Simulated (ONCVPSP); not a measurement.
# PBE ONCV dataset for silicon, scalar-relativistic all-electron reference.

ONCVPSP 4.0.1 input, shortened (lines: element, Z, core and valence counts, functional; n l f; lmax; l rc ep ncon nbas qcut; lloc lpopt rc5 dvloc0; l nproj debl; icmod fcfact rcfact), PBE, scalar-relativistic:

```
  Si 14.00    3    1        4      upf
    1    0    2.00
    2    0    2.00
    2    1    6.00
    3    0    2.00
    1
    0    1.25    0.00    4    8    4.20
    1    1.30    0.17    5    8    6.30
    4    5    1.10   -1.00
    0    2    3.70
    1    2    1.50
    1    0.40    0.00
```

Is a potential produced?

No. ONCVPSP 4.0.1 stopped with "optimize: ERROR ps0norm > uunorm, code will stop": the continuity conditions at rc already need more norm inside rc than the all-electron wave has, so norm conservation cannot be met. It happened in the s channel.

Time and hardware: the ONCVPSP run behind this lasted 0.19 s of wall time on one thread (processor not recorded).
